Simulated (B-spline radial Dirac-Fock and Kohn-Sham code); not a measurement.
# Electron momentum distribution of Rf⁶³⁺: Compton profiles

System: the Rf⁶³⁺ ion, configuration [Kr] 4d5 (predicted ground configuration).

Level of theory: the impulse approximation on Dirac-Fock densities; a B-spline atomic structure program. pz is in atomic units of momentum; subshell profiles are per electron, for a selection of subshells; open shells are spread over both j values by their weights.

| pz | J total | J 3d5/2 | J 4s1/2 | J 4d5/2 |
| --- | --- | --- | --- | --- |
| 0 | 1.325 | 0.0212 | 0.0826 | 0.0426 |
| 0.65 | 1.321 | 0.0212 | 0.0812 | 0.0426 |
| 0.94 | 1.318 | 0.0212 | 0.0797 | 0.0426 |
| 1.4 | 1.309 | 0.0212 | 0.0764 | 0.0426 |
| 2 | 1.293 | 0.0212 | 0.0705 | 0.0426 |
| 2.9 | 1.257 | 0.0212 | 0.0593 | 0.0426 |
| 4.2 | 1.182 | 0.0212 | 0.0416 | 0.0420 |
| 6.1 | 1.030 | 0.0211 | 0.0216 | 0.0391 |
| 8.9 | 0.7857 | 0.0208 | 0.0113 | 0.0279 |
| 13 | 0.5313 | 0.0190 | 0.0101 | 0.00974 |
| 19 | 0.3321 | 0.0135 | 0.00326 | 0.00280 |
| 27 | 0.1799 | 0.00633 | 0.00118 | 0.00234 |
| 40 | 0.07496 | 0.00134 | 0.000640 | 0.000664 |
| 58 | 0.02859 | 0.000160 | 7.87e-05 | 8.18e-05 |
| 84 | 0.01061 | 1.18e-05 | 3.54e-05 | 5.87e-06 |
| 120 | 0.004079 | < 1e-6 | 2.50e-05 | < 1e-6 |

J(0) = 1.325. The 4p3/2 subshell gives the largest part, 17 %.

Mean momentum ⟨p⟩ by subshell (a.u.): 1s1/2 145, 2s1/2 51.2, 2p1/2 65.6, 2p3/2 47.9, 3s1/2 25.0, 3p1/2 29.6, 3p3/2 24.5, 3d3/2 29.2, 3d5/2 27.8, 4s1/2 14.9, 4p1/2 16.7, 4p3/2 14.8, 4d3/2 16.8, 4d5/2 16.3.

Values without a named source are computed, but for edge energies of neutral atoms, which are taken from tables.
